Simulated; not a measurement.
Reactions of H2O2S2W, SMILES `[OH][W]([OH])(=[S])=[S]`.

Gas-phase electronic energies from the program, PBE0-D4/def2-TZVP geometries. CBS: MP2 limit from def2 TZ/QZ plus the TZ coupled-cluster correction, frozen cores. This one scheme is used for every species. def2 core potentials past Kr. For Cd, W outer-core shells are correlated without core-valence functions, which leaves a few kJ/mol of doubt a bond. One conformer a species, not always the lowest.

```
                                                                                                           reaction  HF/CBS(def2) (eV)  MP2/CBS(def2) (eV)
                                     `[OH][W]([OH])(=[S])=[S]` + `CNC(C)C` → `[CH3][W]([OH])(=[S])=[S]` + `CNC(C)O`               1.14                1.21
`[OH][W]([OH])(=[S])=[S]` + `C[O][Al]([O][SiH3])[N](C)C` → `C[N](C)[W]([OH])(=[S])=[S]` + `C[O][Al]([OH])[O][SiH3]`              -0.37               -0.73
                      `[OH][W]([OH])(=[S])=[S]` + `C[S][Cd][N](C)C` → `C[N](C)[W]([OH])(=[S])=[S]` + `C[S][Cd][OH]`              -0.19               -0.49
                                         `[OH][W]([OH])(=[S])=[S]` + `C[Si]F` → `[OH][W]([F])(=[S])=[S]` + `C[Si]O`               0.18                0.17
                                 `[OH][W]([OH])(=[S])=[S]` + `CB[SiH2]C` → `[CH3][W]([OH])(=[S])=[S]` + `C[SiH2]BO`              -0.38               -0.43
```

Give the CCSD(T)/CBS values in the same order. (An estimate is asked.)

The calculation gave: 1.16, -0.58, -0.39, 0.16, -0.41 eV.

Largest T1 diagnostic: 0.023, for `[OH][W]([OH])(=[S])=[S]`.

Wall times of runs on species here (6 to 20 atoms): PBE0-D4/def2-TZVP relaxation (14 runs), 7.5 to 98 s each on 2 to 4 threads, plus one NVIDIA H100 GPU for 4 of the runs; PBE0-D4/def2-TZVP vibrational analysis (11 runs), 31 s to 3.5 min each on 2 to 4 threads, plus one NVIDIA H100 GPU for 3 of the runs. They ran on various AMD EPYC and Arm Neoverse processors (where recorded). Some hosts and some GPUs were shared with other jobs. The program was a development build.
